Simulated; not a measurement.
Problem. Neutral oganesson, [Rn] 5f14 6d10 7s2 7p6. Calculated with a radial shooting solver on a logarithmic mesh with Libxc functionals: non-relativistic Kohn-Sham, PBE, spin-polarised, spherical densities, point nucleus. Every spin shell is full or empty, so the densities are truly spherical. Functionals are evaluated on that one density, not self-consistently. Rank these orbital-free kinetic functionals by their error against the exact value of the orbitals, and give that value: Thomas-Fermi, TF + vW, TF + vW/9, revAPBEK, Perdew 92, Thakkar, Pearson, LKT, PG1.

Solution. Exact: 46322.7 hartree. From best to worst, with 100 (|E| - |E exact|)/|E exact| (equal figures are ties): revAPBEK +0.15, Perdew 92 -0.62, TF + vW/9 -0.63, Pearson -0.74, Thakkar -0.89, Thomas-Fermi -4.08, PG1 +10.68, LKT +13.75, TF + vW +26.98.

The calculation behind this took 0.36 s (wall time) on one thread (processor not recorded).
